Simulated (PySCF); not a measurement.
ECD: `C=C1C[C@@H]1[C@H](C)C#N`, C7H9N

Geometry (Å), atoms numbered from 1 in this order:
```xyz
17

C     2.3283    1.0004   -0.1876
C     1.5183   -0.0014    0.0354
C     1.2383   -1.4364   -0.0556
C     0.2110   -0.4695    0.5091
C    -1.0394   -0.1368   -0.2941
C    -1.6038    1.2344    0.0932
C    -2.0319   -1.1628   -0.0641
N    -2.8087   -1.9768    0.1386
H     2.0596    2.0150    0.0607
H     3.3045    0.8532   -0.6210
H     1.0543   -1.8665   -1.0310
H     1.7344   -2.1148    0.6238
H     0.0372   -0.5001    1.5798
H    -0.7915   -0.1398   -1.3629
H    -0.8566    2.0014   -0.0952
H    -2.4954    1.4598   -0.4882
H    -1.8655    1.2528    1.1492
```

Theory: PySCF 2.14.0, TDDFT CAM-B3LYP/def2-SVPD circular dichroism and optical rotation, one conformer, gas phase. Geometry: GFN2-xTB.

The molecule is flexible and this is one conformer; a measurement averages over conformers.

Question: Assign R or S to each stereocentre.

Answer: C4 R, C5 S.

Question: List the lowest 16 singlet excitations with oscillator and rotatory strengths.

Answer: Rotatory strengths R in 10⁻⁴⁰ esu² cm², velocity form and length form (origin at the centre of mass); f in length form.
```csv
state,E (eV),λ (nm),f,R (velocity),R (length),main
1,6.64,187,0.003,+36.1,+36.5,HOMO−1→LUMO 0.88
2,7.30,170,0.407,-41.4,-43.1,"HOMO→LUMO 0.85, HOMO−2→LUMO 0.09"
3,7.39,168,0.055,+7.1,+6.8,"HOMO−2→LUMO 0.72, HOMO→LUMO 0.09"
4,7.54,164,0.042,-11.3,-7.1,"HOMO→LUMO+1 0.77, HOMO→LUMO+3 0.12"
5,7.83,158,0.001,-0.7,-0.7,HOMO−4→LUMO+5 0.20
6,8.11,153,0.018,+1.0,+1.3,"HOMO−1→LUMO+1 0.15, HOMO−3→LUMO+5 0.10"
7,8.14,152,0.011,-2.1,-2.1,HOMO→LUMO+2 0.19
8,8.23,151,0.003,-0.4,-0.3,HOMO→LUMO+2 0.51
9,8.33,149,0.011,-15.7,-15.3,"HOMO−1→LUMO+1 0.59, HOMO−1→LUMO+2 0.11"
10,8.47,146,0.004,+10.3,+8.8,"HOMO→LUMO+3 0.65, HOMO→LUMO+1 0.13"
11,8.67,143,0.035,-16.5,-17.5,"HOMO→LUMO+4 0.67, HOMO→LUMO+7 0.10"
12,8.75,142,0.032,-23.8,-23.3,"HOMO−2→LUMO+1 0.60, HOMO−2→LUMO+2 0.09"
13,8.90,139,0.011,+0.5,+0.7,"HOMO−1→LUMO+2 0.55, HOMO−1→LUMO+3 0.08"
14,8.95,139,0.011,+22.0,+22.2,"HOMO→LUMO+5 0.62, HOMO→LUMO+9 0.11"
15,9.00,138,0.016,+25.1,+25.0,"HOMO−1→LUMO+4 0.24, HOMO−4→LUMO 0.17"
16,9.05,137,0.006,+15.3,+15.1,"HOMO−1→LUMO+3 0.42, HOMO−1→LUMO+4 0.25"
```

Among the states computed, the strongest CD band (largest |R|) is state 2. The largest dissymmetry factor in size, g = 4R/(D+G), with D and G the electric and magnetic dipole strengths, is +0.11 for state 1 (velocity form, f = 0.003), among bands with |R| over 0.5. The mirror image has the same energies and oscillator strengths and all R with the opposite sign.

Run time: the PySCF run behind this (17 atoms in its input) took 2.9 min (wall time) on 2 threads of Arm Neoverse N1, with a peak memory of 1.1 GiB. The host was shared, so the time is rough.
